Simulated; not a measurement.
Cost and result for the atomization energy of `C[C]1=C[CH2][AlH]1` (12 atoms, 12 bonds).

```xyz
12

C     0.1498   -1.6861   -1.0208
C    -0.0103   -0.5291   -0.1015
C     0.1674    0.7680   -0.4385
C    -0.0526    1.7842    0.6711
Al   -0.4229    0.1285    1.6574
H     0.9134   -2.3781   -0.6532
H    -0.7765   -2.2643   -1.0911
H     0.4329   -1.3761   -2.0326
H     0.4536    1.0850   -1.4490
H     0.8412    2.3716    0.8985
H    -0.8614    2.4875    0.4545
H    -0.8346   -0.3911    3.1051
```

The species carries charge 0 and has multiplicity 1. All single points use the PBE0-D4/def2-TZVP geometry. Program: an electronic-structure code. All runs use 4 threads of an Arm Neoverse V1 on a shared host. Times are those of one run each, without the atoms' runs, and a repeat can differ threefold. Electronic energies, without spin–orbit coupling; frozen cores. CCSD(T)/CBS adds CCSD(T) − MP2 in def2-TZVPP to the MP2 limit, and its time is that of the two runs behind it. T1 = 0.011. B3LYP takes the VWN-RPA correlation (the form of Gaussian; ORCA's B3LYP/G).

CCSD(T)/CBS is a level of theory with its own doubt, some kJ/mol a heavy atom from the limit and from the frozen cores, so smaller differences don't rank the functionals.

```tsv
level	functions	wall time	atomization (kcal/mol)	difference from CCSD(T)/CBS	per bond
PBE-D4/def2-TZVPP (with forces)	264	2.5 s	1146.6	26.1	2.2
PBE0-D4/def2-TZVPP	264	2.9 s	1131.8	11.3	0.9
B3LYP-D4/def2-TZVPP (with forces)	264	4.5 s	1121.1	0.6	0.0
r2SCAN-D4/def2-TZVPP (with forces)	264	4.9 s	1127.7	7.2	0.6
B2PLYP/def2-TZVPP	264	6 s	1111.1	-9.4	-0.8
ωB97X-V/def2-TZVPP	264	8 s	1123.9	3.4	0.3
ωB97M-V/def2-TZVPP (with forces)	264	11 s	1125.7	5.2	0.4
MP2/def2-QZVPP	508	24 s	1127.9	7.4	0.6
CCSD(T)/def2-TZVPP	264	2 min	1095.1	-25.4	-2.1
CCSD(T)/CBS(def2)	–	2.4 min	1120.5	0.0	0.0
```

In def2-TZVPP, CCSD(T) changes the Hartree–Fock value by +256.2 kcal/mol (the triples alone add +16.5 kcal/mol) and MP2 changes it by +274.0 kcal/mol; breaking electron pairs costs correlation energy, which Hartree–Fock lacks. The D4 term adds +8.9 kcal/mol with B3LYP and +4.7 kcal/mol with PBE0; it sums over pairs of atoms, weighted by their polarisabilities, and B3LYP, whose exchange is more repulsive, gets the larger term. From PBE to PBE0 (25 % exact exchange), in def2-TZVPP and without D4, the atomization energy moves by −13.9 kcal/mol: exact exchange takes away binding that semilocal exchange gives to molecules.
